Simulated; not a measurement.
The numbers below are computed, except where a source is named.
Species: Cl6+. Configuration: [Ne] 3p(1/2: 1, 3/2: 0) (not the ground configuration).

Code: a radial shooting solver on a logarithmic mesh with Libxc functionals. Model: Dirac Kohn-Sham, PBE, spin-unpolarised, spherical densities, finite nucleus; Fermi nuclear charge, rms radius 3.3654 fm.

Energy parts (eV):
total: -12246.791
kinetic: 12316.088
electron-nucleus: -27983.680
Hartree: 4107.332
exchange-correlation: -686.531

Orbitals (lengths in bohr, moments of r in powers of bohr; r(max) is where P^2 peaks):
orbital  occ.  eigenvalue (eV)      <r>   r(max)  small-component weight
1s1/2       2        -2864.489  0.09094  0.05945                3.66e-03
2s1/2       2        -360.2449   0.4405   0.3605                5.82e-04
2p1/2       2        -300.9078   0.4003   0.2987                5.61e-04
2p3/2       4        -299.1741   0.4026   0.3005                5.58e-04
3p1/2       1         -91.3415    1.322    1.189                1.29e-04
3p3/2       0         -91.0806    1.326    1.193                1.28e-04

The highest occupied level is 3p1/2 at -91.341 eV. Summed over all electrons, <r^2> = 3.696 bohr^2, which gives a Langevin (diamagnetic) susceptibility term of -2.93 x 10^-6 cm^3/mol. The density falls to 0.001 e/bohr^3 at r = 2.45 bohr. The electron density at the nucleus is 3572 e/bohr^3.

The run behind this took 0.08 s of wall time on one thread (processor not recorded).
